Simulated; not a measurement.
Naphthalocyanine complexes: r2SCAN-D4/def2-TZVP single points on relaxed structures, gas phase. Core potentials for Mo, no spin–orbit coupling. HOMO and LUMO are taken over both spins. Binding counts from free atoms in the multiplicity of their measured ground term, without zero-point energy. Singlets are spin-restricted. The spins of the ions were chosen, not always searched. Names give formal oxidation states. A dash marks a value that wasn't run or was left out as unsound. The structures are stationary points that may keep the symmetry of their start. Remarks come from the PBE and PBE0 runs and from stability tests at other levels; not every state was tested. HOMO above LUMO (over both spins in singlets and doublets, within one spin in higher multiplets; at PBE or PBE0), or a gap under 0.15 eV within one spin, warns that the state may not be the lowest or that an electron is smeared out.

| species | atoms | state | geometry | HOMO (eV) | LUMO (eV) | gap (eV) | vertical IE (eV) | binding per atom (eV) | lowest of the spins relaxed | point group (within 0.1 Å) | remarks |
| --- | --- | --- | --- | --- | --- | --- | --- | --- | --- | --- | --- |
| MnCl naphthalocyanine (C48H24ClMnN8) | 82 | quintet; oxidised ion sextet | PBE-D4/def2-SVP | -4.69 | -3.74 | 0.95 | 5.83 | 5.64 | – | C4v | spin-contaminated (⟨S²⟩ up to 2.39) (triplet) |
| FeCl naphthalocyanine (C48H24ClFeN8) | 82 | sextet | PBE-D4/def2-SVP | -4.66 | -4.34 | 0.32 | – | – | quartet (-0.09 eV), of quartet/sextet | C2v | quartet lower at PBE, spin states tie at PBE0, quartet lowest at PBE0, gap within one spin near zero at PBE or PBE0 (doublet), spin-contaminated (⟨S²⟩ up to 1.33) (doublet) |
| MoO naphthalocyanine (C48H24MoN8O) | 82 | singlet | r2SCAN-D4/def2-SVP | -3.96 | -3.52 | 0.44 | 5.44 | 5.69 | singlet, of singlet/triplet | Cs | restricted SCF unstable in HF, gap within one spin near zero at PBE or PBE0 (+1 doublet), gap within one spin near zero at PBE or PBE0 (triplet) |

The gap (eV) runs from 0.32 (FeCl naphthalocyanine) to 0.95 (MnCl naphthalocyanine).

Timing: 13 of the runs behind this (inputs of 82 atoms) needed 22 to 99 s of wall time each (median 33 s), on one NVIDIA H100 GPU, with 11 threads of AMD EPYC 7R13. Among them: r2SCAN-D4/def2-TZVP single point (7 runs), 22 to 46 s each; r2SCAN-D4/def2-SVP relaxation, 62 s; PBE-D4/def2-SVP relaxation (2 runs), 32 to 99 s each. Launch command of the longest: `dft run in.yaml --threads 11 --pin off --events-out ev --progress --plain --max-ram 174080MiB --backend cuda --devices 0, --max-vram 75GiB`. Each time covers all that its run computed. The hosts were shared, and the program was a development build.
